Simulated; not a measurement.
Input (CCSD(T)/aug-cc-pVDZ):

Input:
```yaml
crystal:
  periodic: [false, false, false]
  atoms:
    - {symbol: C, position_ang: [-0.41242515, 1.13172067, 0.09549684]}
    - {symbol: C, position_ang: [-1.17432082, -0.26707102, -0.02010710]}
    - {symbol: C, position_ang: [0.23743747, -0.10853685, -0.10731364]}
    - {symbol: O, position_ang: [1.36600834, -0.64794088, 0.00404908]}
    - {symbol: H, position_ang: [-0.24098977, 1.64340885, 1.03950987]}
    - {symbol: H, position_ang: [-0.60514458, 1.78075226, -0.75351799]}
    - {symbol: H, position_ang: [-1.76007099, -0.34683833, -0.93084648]}
    - {symbol: H, position_ang: [-1.57583831, -0.80209227, 0.83718457]}
    - {symbol: H, position_ang: [1.34982802, -1.62838038, -0.03317929]}
basis:
  gaussian:
    orbitals: aug-cc-pVDZ
total_charge: 1
magnetization: {spin_polarized: false}
correlation: {method: ccsd_t, electrons: outside_noble_gas}
output: {forces: true}
```

Output:

```
Functional definition: HF
integrals: 0.33 GiB planned
1354 factors; integrals over basis functions are off by at most 7.1e-4 eV
mean field: 0.50 GiB planned
mean field evaluation 1: about -5194.3201 eV, gradient 4.6e1 eV
mean field evaluation 2: about -5194.3210 eV, gradient 4.6e1 eV
mean field evaluation 4: about -5199.0935 eV, gradient 3.7e0 eV
mean field evaluation 8: about -5199.1444 eV, gradient 2.7e-1 eV
mean field evaluation 16: about -5199.1367 eV, gradient 1.6e0 eV
mean field -5199.14498198 eV, -191.0650539808 hartree, gradient 1.2e-6 eV, S^2 0.000000; 0 other end points of the search recorded, 0 dependent functions left out
4 core orbitals not correlated
reference -5199.14498198 eV, -191.0650539808 hartree; 11, 11 occupied and 122, 122 virtual orbitals, 1354 factors
densities: 1.87 GiB planned
second order -16.03026161 eV of doubles, -0.00000000 eV of singles
coupled cluster: 0.99 GiB planned
cycle   1  -16.42101013 eV  change   -3.9e-1 eV  update   1.0e-1
cycle   2  -16.85685737 eV  change   -4.4e-1 eV  update   3.0e-2
cycle   3  -16.97606989 eV  change   -1.2e-1 eV  update   1.8e-2
cycle   4  -16.97019805 eV  change    5.9e-3 eV  update   5.1e-3
cycle   5  -16.96856738 eV  change    1.6e-3 eV  update   2.1e-3
cycle   6  -16.96890139 eV  change   -3.3e-4 eV  update   6.3e-4
cycle   7  -16.96852362 eV  change    3.8e-4 eV  update   2.4e-4
cycle   8  -16.96851543 eV  change    8.2e-6 eV  update   9.5e-5
cycle   9  -16.96856879 eV  change   -5.3e-5 eV  update   3.7e-5
cycle  10  -16.96855452 eV  change    1.4e-5 eV  update   1.8e-5
cycle  11  -16.96857013 eV  change   -1.6e-5 eV  update   9.3e-6
cycle  12  -16.96857498 eV  change   -4.8e-6 eV  update   3.6e-6
perturbative correction -0.62414848 eV, -0.0229370336 hartree
the calculation of the forces begins
Total energy: -5216.73770544 eV, -191.7115746430 hartree
Atom 0 at    -0.412425     1.131721     0.095497 Å, force    -0.284456     0.848655     0.187441 eV/Å
Atom 1 at    -1.174321    -0.267071    -0.020107 Å, force    -0.826120    -0.221820     0.090196 eV/Å
Atom 2 at     0.237437    -0.108537    -0.107314 Å, force     0.505017    -0.461765    -0.396716 eV/Å
Atom 3 at     1.366008    -0.647941     0.004049 Å, force     1.055372    -0.232120     0.134795 eV/Å
Atom 4 at    -0.240990     1.643409     1.039510 Å, force     0.064131     0.161283     0.393045 eV/Å
Atom 5 at    -0.605145     1.780752    -0.753518 Å, force    -0.074596     0.204605    -0.370532 eV/Å
Atom 6 at    -1.760071    -0.346838    -0.930846 Å, force    -0.193811    -0.001969    -0.393527 eV/Å
Atom 7 at    -1.575838    -0.802092     0.837185 Å, force    -0.129865    -0.194332     0.365908 eV/Å
Atom 8 at     1.349828    -1.628380    -0.033179 Å, force    -0.115672    -0.102537    -0.010609 eV/Å
Dipole moment:    -0.112570    -0.298908    -0.036168 e Å
```
